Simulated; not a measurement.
The same path of Cl3HOZr + H4Si (11 atoms, charge 0, multiplicity 1) was run twice with different band settings. Lost on the way: Si7–H11. Made: Zr1–Si7, O2–H11.

These are results of RKS PBE-D4/def2-SVP, not measurements.

Relaxed end points:

```xyz
11
Properties=species:S:1:pos:R:3
Zr -0.254 0.413 -0.019
O -0.705 0.567 1.814
H -0.887 0.598 2.764
Cl 2.045 0.811 -0.336
Cl -1.461 2.057 -1.187
Cl -0.886 -1.701 -0.859
Si 1.768 -2.918 1.350
H 0.763 -4.032 1.304
H 2.363 -2.688 -0.007
H 2.854 -3.257 2.332
H 1.085 -1.659 1.821
```

```xyz
11
Properties=species:S:1:pos:R:3
Zr 0.263 -0.240 -0.217
O 0.476 0.145 2.068
H -0.374 0.344 2.512
Cl 2.031 1.234 -0.664
Cl -1.941 0.494 0.340
Cl -0.087 -1.448 -2.194
Si 1.221 -2.575 0.901
H 0.117 -3.591 1.101
H 2.378 -3.289 0.246
H 1.691 -2.281 2.336
H 0.910 -0.601 2.547
```

Common settings: movable images 7; climbing image yes; optimiser quadratic models (default); start path through a guess of the saddle point; force threshold 0.05 eV/Å; iteration limit 60; end points relaxed.

| run | spring |
| --- | --- |
| 1 | 5.0 eV/Å² |
| 2 | 0.1 eV/Å² |

Q: What does each run give, and how far can it be trusted?

A: Run 1: converged after 19 iterations, highest image 1.639 eV above the first end. A vibrational analysis at the climbing image gives one clearly imaginary mode, 1021i cm⁻¹: a first-order saddle point.
Run 2: converged after 25 iterations, highest image 1.639 eV above the first end. Another band between the same ends (7 images) ends at a top of the same energy, where a vibrational analysis finds 1 clearly imaginary mode.
The orbitals stay closed-shell, which can raise the energy where a bond breaks towards radicals; this wasn't checked here.

Wall-clock times: PBE-D4/def2-SVP relaxation (2 runs, 11 atoms), 27 to 40 s each; PBE-D4/def2-SVP vibrational analysis, 81 s; PBE-D4/def2-SVP path search (2 runs, 11 atoms), 4.6 to 5.9 min each. They ran on 4 threads of Arm Neoverse V2. Launch command: `dft run input.yaml --threads 4 --pin off --max-ram 5120MiB --backend cpu --events-out ev --progress --plain --runs-dir out`. Each time covers all that its run computed. The hosts were shared, so the times are rough. The program was a development build.
